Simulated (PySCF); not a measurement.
Species: C₂H₁₀GeO₂Si₂.
Cartesian coordinates in Å at the PBE0-D3(BJ)/def2-SVP level; atoms count from 1:
```xyz
17
C2H10GeO2Si2 angstrom
Ge    -2.8913   -1.0288    0.6499
O     -1.7567   -0.6979   -0.6880
Si    -0.1131   -0.6832   -0.7818
C      0.6027    1.0451   -1.0440
C      1.8963    1.1513   -0.2049
Si     1.6216    0.0857    1.3375
O      0.5465   -1.0504    0.7206
H     -4.2850   -0.7533    0.0681
H     -2.7402   -2.4974    1.0786
H     -2.5744   -0.0747    1.8152
H      0.3135   -1.6974   -1.7845
H      0.7683    1.2985   -2.1034
H     -0.1586    1.7531   -0.6709
H      2.1722    2.1948    0.0164
H      2.7463    0.7161   -0.7590
H      2.8542   -0.5830    1.8450
H      0.9804    0.8352    2.4613
```

Level: PBE0/pcSseg-1 and CAM-B3LYP/def2-SVPD in PySCF, non-relativistic, on one gas-phase PBE0-D3(BJ)/def2-SVP geometry that isn't relaxed in the solvent. The solvent is an IEF-PCM continuum (van der Waals radii × 1.2). Specific hydrogen bonds and non-electrostatic terms are outside this model. Spin–orbit coupling is left out although an atom past zinc is present.

Gas phase at PBE0/pcSseg-1: HOMO -7.90 eV, LUMO 0.22 eV, dipole 1.23 D.

Problem. What does the continuum do to the energy, the frontier levels and the dipole at PBE0/pcSseg-1 in methanol and acetonitrile?

Solution. 
```
     solvent      ε  E(solvent) − E(gas) (kcal/mol)  polarisation term (kcal/mol)  distortion of the solute (kcal/mol)  HOMO (eV)  LUMO (eV)  dipole (D)
    methanol  32.61                           -2.96                         -3.31                                 0.35      -7.84       0.28        1.67
acetonitrile  35.69                           -2.97                         -3.33                                 0.36      -7.84       0.28        1.67
```

The first energy column is the sum of the next two and covers electrostatics alone. From methanol to acetonitrile the lowering changes by a factor 1.00, Onsager's factor (ε − 1)/(2ε + 1) by 1.00 and ε itself by 1.1.

Problem. Which radius a makes the point-dipole formula ΔE = −[(ε − 1)/(2ε + 1)]·μ²/a³ give the value in acetonitrile, with the gas-phase dipole?

Solution. μ = 0.485 au and |ΔE| = 0.00473 Eh give a = 1.52 Å; the farthest nucleus lies 4.35 Å from the centroid of the nuclei, so such a sphere wouldn't even hold the nuclei. The formula assumes a rigid point dipole at the centre of a sphere.

Problem. Give the dipole vector in the frame of the coordinates (D, pointing from negative to positive charge), gas and acetonitrile.

Solution. Gas (0.14, 1.21, 0.18), solvent (0.24, 1.64, 0.22). Its length changes by +35 % and its direction by 2°.

Problem. Which Hirshfeld charges (PBE0/pcSseg-1) respond most in acetonitrile (means over atoms taken as equivalent)?

Solution. 
| atoms | environment | gas (e) | solvent (e) | change |
| --- | --- | --- | --- | --- |
| O7 | siloxane oxygen | -0.323 | -0.334 | -0.011 |
| O2 | oxygen bonded to Ge and Si | -0.333 | -0.342 | -0.009 |
| H14 | methylene hydrogen | +0.040 | +0.045 | +0.005 |
| H15 | methylene hydrogen | +0.041 | +0.045 | +0.004 |
| Si3 | oxygen-bound silicon | +0.451 | +0.447 | -0.004 |
| H12 | methylene hydrogen | +0.042 | +0.045 | +0.003 |
| H13 | methylene hydrogen | +0.041 | +0.044 | +0.003 |
| C5 | sp3 carbon bound to silicon | -0.161 | -0.158 | +0.003 |

Gas phase at CAM-B3LYP/def2-SVPD: HOMO -9.23 eV, LUMO 0.81 eV, dipole 1.20 D.

Problem. What does the continuum do to the energy, the frontier levels and the dipole at CAM-B3LYP/def2-SVPD in acetonitrile?

Solution. 
```csv
solvent,ε,E(solvent) − E(gas) (kcal/mol),polarisation term (kcal/mol),distortion of the solute (kcal/mol),HOMO (eV),LUMO (eV),dipole (D)
acetonitrile,35.69,-2.74,-3.16,0.42,-9.15,0.91,1.69
```

The atom shares or the degeneracy of the LUMO differ from the gas phase in acetonitrile, so that column needn't follow one orbital.

Problem. How does the static polarisability (CAM-B3LYP/def2-SVPD, frozen core, with the continuum's full static response) change?

Solution. 
```tsv
medium	isotropic (au)	principal values (au)	⟨r²⟩ of the electrons (bohr²)
gas	104.6	95.0, 102.8, 115.9	1997.7
acetonitrile	139.5	133.9, 138.8, 145.8	1996.5
```

The isotropic value in acetonitrile is 1.33 times the gas-phase one; no cavity-field correction is applied. ⟨r²⟩ is taken about the centre of nuclear charge.

Wall time of the runs with 17 atoms in the input: PBE0/pcSseg-1 NMR shielding (3 runs), 35 to 38 s each; TDDFT CAM-B3LYP/def2-SVPD (2 runs), 69 s to 7.6 min each. They ran on one thread of Arm Neoverse V1. The times give a sense of scale, and aren't a controlled comparison. The hosts were shared with other jobs, which can slow a run.
